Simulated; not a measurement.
Species: Ra IV. Configuration: [Hg] 6p4.5 7s0.5 (fractional occupations, a model configuration). All-electron calculation, Dirac Kohn-Sham, PBEsol, spin-unpolarised, spherical densities, finite nucleus; open shells are shared between the two j in proportion to 2j + 1; Fermi nuclear charge, rms radius 5.7211 fm. Program: a radial shooting solver on a logarithmic mesh with Libxc functionals.

Spin-orbit splittings of the eigenvalues, e(l+1/2) - e(l-1/2), with zeta = 2 splitting/(2l+1) and mean radii in bohr:

shell,occ.,splitting (eV),zeta (eV),<r> j=l-1/2,<r> j=l+1/2
2p,6,3073,2049,0.04922,0.05890
3p,6,699.5,466.3,0.1481,0.1656
3d,10,145.1,58.05,0.1432,0.1484
4p,6,178.2,118.8,0.3430,0.3787
4d,10,33.11,13.24,0.3779,0.3889
4f,14,8.234,2.353,0.3850,0.3906
5p,6,39.23,26.16,0.7676,0.8487
5d,10,5.595,2.238,0.9761,1.006
6p,4.5,6.439,4.293,1.832,2.035
6d,0,0.6392,0.2557,2.743,2.819
7p,0,1.430,0.9533,4.053,4.396

Run time: the calculation behind this took 0.26 s (wall time) on one thread of Arm Neoverse N1. The host was shared with other jobs.
